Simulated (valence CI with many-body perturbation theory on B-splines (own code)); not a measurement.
# E1 line list for Bk XVI

Method: configuration interaction combined with many-body perturbation theory (CI+MBPT): four valence electrons over a frozen Dirac-Fock core [Xe] 4f14 5d10, a basis of 7 s, 7 p, 7 d, 7 f, 4 g, 2 h functions for each j, with the one-electron correlation potential Σ1, the two-electron term Σ2, the three-electron term Σ3, Breit, model QED; selected CI, second order for the rest, scaled by the run's own slope (own B-spline code, finite nucleus).

No measured spectrum was set against this ion. As an estimate, terms of the open shell hold to a few per cent of their energy, and close levels can change places; configurations with another count of f electrons can be misplaced by thousands of cm⁻¹. Among the levels kept, up to 290 cm⁻¹ of a level comes from second order outside the variational space, and about a tenth of that is noise between levels of different J, which matters for small intervals.

Lines 51 to 100 of 547 in falling wavelength, among levels below 473530 cm⁻¹, chosen from the strongest by gf and those to the six lowest levels. Wavelengths and rates use the calculated energies, so an error of 2000 cm⁻¹ moves a line at 484.4 Å by 0.97 % and its rate by three times that or more. Electric multipoles are in the length gauge, E1 and E2 with the static RPA response of the core. Weak lines are less certain than strong ones. Lines between different terms over intervals too small for the method are left out, as are lines whose strength nearly cancels. Where a level lies close to another of its J and parity, the split of strength between their lines is uncertain. The highest levels of a list are the least certain.

Levels are named by their leading jj configuration (3d3/2^4 stands for four electrons in 3d with j = 3/2), which in mixed levels can hold well under half, so a name can repeat and another be missing. Letters in brackets count levels of one name in rising energy.

```
λ vac (Å)                           Upper                   Lower   A (s⁻¹)  S (a.u.)
    484.4      (5f5/2 6s 6p1/2 6p3/2) J=0  (5f5/2 6s^2 6p3/2) J=1  1.09e+09  6.10e-02
    484.1  (5f5/2 6s 6p1/2 6p3/2) J=4 [b]  (5f5/2 6s^2 6p3/2) J=4  4.77e+08  2.41e-01
    483.9      (5f5/2^2 6s 6p3/2) J=4 [a]  (5f7/2 6s^2 6p3/2) J=4  1.09e+08  5.50e-02
    483.6  (5f5/2 5f7/2 6s 6p1/2) J=6 [a]  (5f5/2 5f7/2 6s^2) J=5  9.71e+08  7.04e-01
    482.3      (5f5/2^2 6s 6p3/2) J=3 [b]  (5f7/2 6s^2 6p3/2) J=2  8.12e+07  3.15e-02
    482.1  (5f5/2 6s 6p1/2 6p3/2) J=2 [b]  (5f5/2 6s^2 6p3/2) J=1  2.22e+08  6.13e-02
    482.0  (5f5/2 5f7/2 6s 6p1/2) J=2 [b]  (5f5/2 5f7/2 6s^2) J=2  3.34e+08  9.24e-02
    481.3  (5f5/2 5f7/2 6s 6p1/2) J=2 [a]  (5f5/2 5f7/2 6s^2) J=3  3.55e+08  9.76e-02
    481.0          (5f5/2^2 6s 6p3/2) J=5  (5f7/2 6s^2 6p3/2) J=4  1.99e+08  1.20e-01
    480.7      (5f5/2^2 5f7/2 6s) J=6 [a]  (5f5/2 5f7/2 6s^2) J=6  2.20e+08  1.57e-01
    480.7  (5f7/2 6s 6p1/2 6p3/2) J=2 [a]  (5f7/2 6s^2 6p3/2) J=3  4.08e+08  1.12e-01
    480.2      (5f5/2^2 6s 6p1/2) J=1 [a]      (5f5/2^2 6s^2) J=2  1.86e+09  3.05e-01
    480.2      (5f5/2^2 5f7/2 6s) J=6 [b]  (5f5/2 5f7/2 6s^2) J=6  1.31e+08  9.29e-02
    479.1  (5f7/2 6s 6p1/2 6p3/2) J=3 [b]  (5f7/2 6s^2 6p3/2) J=2  2.08e+08  7.89e-02
    478.9      (5f5/2^2 6s 6p3/2) J=1 [b]  (5f7/2 6s^2 6p3/2) J=2  2.24e+08  3.65e-02
    478.7  (5f5/2 5f7/2 6s 6p1/2) J=5 [b]  (5f5/2 5f7/2 6s^2) J=4  9.67e+08  5.76e-01
    478.3  (5f5/2 6s 6p1/2 6p3/2) J=2 [d]  (5f7/2 6s^2 6p3/2) J=2  1.70e+08  4.58e-02
    478.2  (5f5/2 6s 6p1/2 6p3/2) J=3 [b]  (5f5/2 6s^2 6p3/2) J=4  7.45e+07  2.81e-02
    477.9      (5f5/2^2 6s 6p1/2) J=1 [b]      (5f5/2^2 6s^2) J=0  1.45e+09  2.34e-01
    477.5  (5f5/2 6s 6p1/2 6p3/2) J=3 [b]  (5f5/2 6s^2 6p3/2) J=2  2.12e+08  7.99e-02
    477.2      (5f5/2^2 5f7/2 6s) J=3 [a]      (5f7/2^2 6s^2) J=2  3.91e+08  1.47e-01
    476.7  (5f5/2 5f7/2 6s 6p1/2) J=2 [c]  (5f5/2 5f7/2 6s^2) J=2  4.82e+08  1.29e-01
    476.5  (5f5/2 5f7/2 6s 6p1/2) J=4 [c]  (5f5/2 5f7/2 6s^2) J=4  4.12e+08  1.98e-01
    476.4  (5f5/2 5f7/2 6s 6p1/2) J=3 [c]  (5f5/2 5f7/2 6s^2) J=2  4.15e+08  1.55e-01
    476.1      (5f5/2^2 6s 6p1/2) J=2 [b]      (5f5/2^2 6s^2) J=2  1.66e+09  4.43e-01
    476.1      (5f7/2 6s 6p1/2 6p3/2) J=6  (5f7/2 6s^2 6p3/2) J=5  1.19e+09  8.21e-01
    474.5      (5f7/2^2 6s 6p1/2) J=2 [a]  (5f5/2 5f7/2 6s^2) J=1  3.83e+08  1.01e-01
    474.3  (5f5/2 6s 6p1/2 6p3/2) J=3 [c]  (5f7/2 6s^2 6p3/2) J=3  4.33e+08  1.60e-01
    473.9          (6s 6p1/2^2 6p3/2) J=1  (5f5/2 6s^2 6p3/2) J=1  5.82e+08  9.17e-02
    473.8      (5f5/2^2 5f7/2 6s) J=1 [c]      (5f7/2^2 6s^2) J=0  2.86e+08  4.51e-02
    473.3      (5f5/2 5f7/2 6s 6p1/2) J=7      (5f7/2^2 6s^2) J=6  1.86e+09  1.46e+00
    473.1  (5f5/2 5f7/2 6s 6p1/2) J=4 [c]  (5f5/2 5f7/2 6s^2) J=3  4.99e+08  2.34e-01
    472.9  (5f7/2 6s 6p1/2 6p3/2) J=4 [b]  (5f7/2 6s^2 6p3/2) J=4  5.84e+07  2.74e-02
    472.7  (5f5/2 5f7/2 6s 6p1/2) J=3 [d]      (5f7/2^2 6s^2) J=4  8.67e+07  3.16e-02
    472.6  (5f7/2 6s 6p1/2 6p3/2) J=3 [a]  (5f5/2 6s^2 6p3/2) J=2  2.24e+08  8.16e-02
    472.1      (5f5/2^2 6s 6p1/2) J=3 [a]      (5f5/2^2 6s^2) J=4  5.80e+08  2.11e-01
    471.4  (5f5/2 5f7/2 6s 6p1/2) J=5 [c]  (5f5/2 5f7/2 6s^2) J=4  4.85e+08  2.76e-01
    471.2          (5f7/2^2 6s 6p1/2) J=7  (5f5/2 5f7/2 6s^2) J=6  1.43e+09  1.11e+00
    470.4  (5f7/2 6s 6p1/2 6p3/2) J=2 [b]  (5f7/2 6s^2 6p3/2) J=2  3.00e+08  7.72e-02
    470.3  (5f5/2 6s 6p1/2 6p3/2) J=2 [b]  (5f5/2 6s^2 6p3/2) J=2  8.66e+08  2.22e-01
    470.2      (5f5/2 6s 6p1/2 6p3/2) J=5  (5f5/2 6s^2 6p3/2) J=4  1.06e+09  5.97e-01
    469.3          (5f5/2 6s 6p1/2^2) J=2  (5f5/2 6s^2 6p1/2) J=2  9.20e+08  2.35e-01
    468.9  (5f5/2 5f7/2 6s 6p1/2) J=4 [d]  (5f5/2 5f7/2 6s^2) J=4  4.63e+08  2.12e-01
    468.3      (5f5/2^2 5f7/2 6s) J=3 [b]      (5f7/2^2 6s^2) J=2  4.54e+08  1.61e-01
    468.1          (6s 6p1/2^2 6p3/2) J=2  (6s^2 6p1/2 6p3/2) J=2  7.64e+08  1.93e-01
    467.2  (5f5/2 5f7/2 6s 6p1/2) J=3 [a]      (5f5/2^2 6s^2) J=4  1.34e+08  4.72e-02
    466.9  (5f5/2 5f7/2 6s 6p1/2) J=1 [b]  (5f5/2 5f7/2 6s^2) J=2  1.76e+09  2.65e-01
    465.6  (5f5/2 5f7/2 6s 6p1/2) J=4 [d]  (5f5/2 5f7/2 6s^2) J=3  3.35e+08  1.50e-01
    465.0      (5f7/2^2 6s 6p1/2) J=3 [b]      (5f7/2^2 6s^2) J=2  8.35e+08  2.90e-01
    464.1  (5f5/2 5f7/2 6s 6p1/2) J=3 [b]  (5f5/2 5f7/2 6s^2) J=4  2.34e+08  8.10e-02
```

Time and hardware: the calculation behind this took 5.9 min on one thread of Intel Xeon at 2.3 GHz. The host was shared with other jobs, which can slow a run.
